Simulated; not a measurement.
Reaction (ligand exchange at the Si–O bond): `[SiH3][O][Zn][O][SiH3]` + `CN[SiH2]O` → `CN([SiH3])[SiH2]O` + `[OH][Zn][O][SiH3]`

Calculated with an electronic-structure code (gas phase, PBE0-D4/def2-TZVP geometries, no zero-point term in ΔE). CCSD(T)/CBS is the MP2 limit (def2-TZVPP, def2-QZVPP) plus CCSD(T) − MP2 in def2-TZVPP, frozen cores. Functionals use def2-TZVPP. B3LYP here is the variant with VWN-RPA as its local correlation; programs differ in this. Scalar relativity is left out up to krypton. One conformer a species, not always the lowest.

`[SiH3][O][Zn][O][SiH3]`:

```xyz
11

Si   -0.840    2.617   -1.413
O    -1.164    1.051   -1.121
Zn   -0.646   -0.323   -0.168
O    -0.257   -1.761    0.751
Si    0.984   -2.545    1.450
H    -1.078    3.456   -0.203
H    -1.722    3.098   -2.508
H     0.581    2.812   -1.823
H     1.668   -1.688    2.462
H     0.468   -3.762    2.128
H     2.005   -2.954    0.444
```

`CN[SiH2]O`:

```xyz
11

C     0.363   -1.526    0.116
N     0.513   -0.175    0.608
Si   -0.484    1.145    0.197
O    -0.164    1.948   -1.210
H     1.020   -1.756   -0.732
H    -0.668   -1.679   -0.214
H     0.560   -2.261    0.903
H     1.420    0.012    1.008
H    -0.302    2.185    1.234
H    -1.863    0.591    0.124
H    -0.395    1.517   -2.034
```

`CN([SiH3])[SiH2]O`:

Z-matrix (Å, degrees):
```
C
N 1 1.461
H 1 1.095 2 111.0
H 1 1.094 2 110.6 3 -118.7
H 1 1.096 2 112.4 3 120.6
Si 2 1.730 1 116.0 3 -47.9
Si 2 1.719 1 119.4 3 139.7
H 6 1.483 2 108.5 1 179.4
H 6 1.490 2 109.8 1 58.6
H 6 1.491 2 111.6 1 -59.9
O 7 1.648 2 116.0 1 84.5
H 7 1.477 2 108.4 1 -158.6
H 7 1.489 2 106.0 1 -36.3
H 11 0.958 7 118.2 2 -75.3
```

`[OH][Zn][O][SiH3]`:

Cartesian coordinates in Å:
```
O -2.441 0.075 2.154
Zn -0.966 -0.060 1.200
O 0.540 -0.341 0.344
Si 1.254 -0.189 -1.106
H -2.862 0.936 2.132
H 2.613 -0.788 -1.048
H 0.477 -0.877 -2.177
H 1.386 1.244 -1.500
```

CCSD(T)/CBS gives +54.0 kJ/mol.

Q: Another level gave +52.4 kJ/mol. Which?
A. SCS-MP2/def2-TZVPP
B. HF/def2-TZVPP
C. MP2/def2-TZVPP
D. B3LYP/def2-TZVPP

A: C. MP2/def2-TZVPP 52.4, HF/def2-TZVPP 81.0, SCS-MP2/def2-TZVPP 57.7, B3LYP 62.5 kJ/mol.

Largest T1 diagnostic among the species: 0.016.

In def2-TZVPP, CCSD(T) changes the Hartree–Fock value by −26.4 kJ/mol (the triples alone add −4.1 kJ/mol) and MP2 changes it by −28.6 kJ/mol. The D4 term adds −8.6 kJ/mol with B3LYP and −4.7 kJ/mol with PBE0; it sums over pairs of atoms, weighted by their polarisabilities, and B3LYP, whose exchange is more repulsive, gets the larger term. From PBE to PBE0 (25 % exact exchange), in def2-TZVPP and without D4, ΔE moves by +5.8 kJ/mol.

CCSD(T)/CBS has its own doubt, a few kJ/mol, so smaller differences from it don't rank the levels.

Wall-clock times of runs on species here (8 to 14 atoms): PBE0-D4/def2-TZVPP single point (4 runs), 2 to 10 s each on 2 to 4 threads, plus one NVIDIA H100 GPU for 2 of the runs; MP2/def2-QZVPP single point (2 runs), 13 to 23 s each on 2 threads, plus one NVIDIA H100 GPU for one of the runs; PBE0-D4/def2-TZVP relaxation (4 runs), 34 s to 1.9 min each on 2 to 4 threads, plus one NVIDIA H100 GPU for 2 of the runs; PBE0-D4/def2-TZVP vibrational analysis (3 runs), 68 s to 2.7 min each on 2 to 4 threads, plus one NVIDIA H100 GPU for one of the runs; CCSD(T)/def2-TZVPP single point (2 runs), 11 s to 5.7 min each on 2 threads, plus one NVIDIA H100 GPU for one of the runs. They ran on AMD EPYC 7R13 or Arm Neoverse V2. The hosts and some GPUs were shared, so the times are rough. The program was a development build.
